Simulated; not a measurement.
The radon ion Rn2.25+, 83.75 electrons, occupied as [Xe] 4f14 5d10 6s(up 1, down 0.75) 6p4 (fractional occupations, a model configuration).

Method: scalar-relativistic Kohn-Sham, r2SCAN, spin-polarised, spherical densities, finite nucleus; open shells are filled with parallel spins first (spin-orbit coupling, left out, can overturn this in heavy ions); meta-GGA in the generalised Kohn-Sham scheme; Fermi nuclear charge, rms radius 5.6915 fm; computed with a radial shooting solver on a logarithmic mesh with Libxc functionals.

Energy parts (eV):
| part | energy |
|---|---|
| total | -640791.81 |
| kinetic | 734322.02 |
| electron-nucleus | -1605336.87 |
| Hartree | 241634.41 |
| exchange-correlation | -11411.36 |

Orbitals (lengths in bohr, moments of r in powers of bohr; <r^-3> diverges for s and p1/2; r(max) is where P^2 peaks):
orbital  occ.  eigenvalue (eV)      <r^2>  <r^-3>    r(max)       <r^4>
1s up       1        -98692.45  0.0003154       -  0.009126   2.787e-07
1s down     1        -98692.36  0.0003154       -  0.009126   2.787e-07
2s up       1        -18024.10   0.004752       -   0.05340  0.00003937
2s down     1        -18024.09   0.004752       -   0.05340  0.00003937
2p up       3        -15289.30   0.004120   35860   0.04490  0.00003380
2p down     3        -15289.25   0.004120   35860   0.04490  0.00003380
3s up       1        -4451.181    0.03043       -    0.1506    0.001397
3s down     1        -4451.148    0.03043       -    0.1506    0.001397
3p up       3        -3674.767    0.03193    8493    0.1518    0.001598
3p down     3        -3674.723    0.03193    8493    0.1518    0.001598
3d up       5        -2928.044    0.02653   994.5    0.1240    0.001231
3d down     5        -2927.999    0.02653   994.5    0.1240    0.001231
4s up       1        -1086.714     0.1434       -    0.3374     0.02948
4s down     1        -1086.622     0.1434       -    0.3374     0.02948
4p up       3        -831.4824     0.1650    2144    0.3574     0.03995
4p down     3        -831.3882     0.1650    2144    0.3574     0.03994
4d up       5        -549.2800     0.1830   225.4    0.3621     0.05221
4d down     5        -549.1720     0.1830   225.4    0.3621     0.05218
4f up       7        -242.2678     0.1964   47.90    0.3216     0.07209
4f down     7        -242.1485     0.1963   47.91    0.3216     0.07203
5s up       1        -228.3345     0.6644       -    0.7207      0.6268
5s down     1        -228.0826     0.6651       -    0.7210      0.6273
5p up       3        -153.8827     0.8534   442.3    0.8004       1.062
5p down     3        -153.7057     0.8522   441.6    0.8009       1.054
5d up       5         -70.4816      1.322   34.57    0.9331       2.783
5d down     5         -70.1107      1.300   34.90    0.9326       2.660
6s up       1         -44.9247      3.671       -     1.637       19.47
6s down  0.75         -42.5263      3.624       -     1.623       19.14
6p up       3         -28.7663      5.422   61.91     1.969       42.94
6p down     1         -26.3231      5.579   60.82     1.972       46.27

The highest occupied level is 6p down at -26.323 eV. Spin moment in Bohr magnetons: 2.25. The electron density at the nucleus is 4.092e+06 e/bohr^3 (large components only). The spin density at the nucleus is 136.7 e/bohr^3 (1s -1.3, 2s 1.2, 3s 1.5, 4s 1.3, 5s 6.2, 6s 127.8). The density falls to 0.001 e/bohr^3 at r = 3.95 bohr.

Cost: the run behind this took 0.29 s on one thread (processor not recorded).
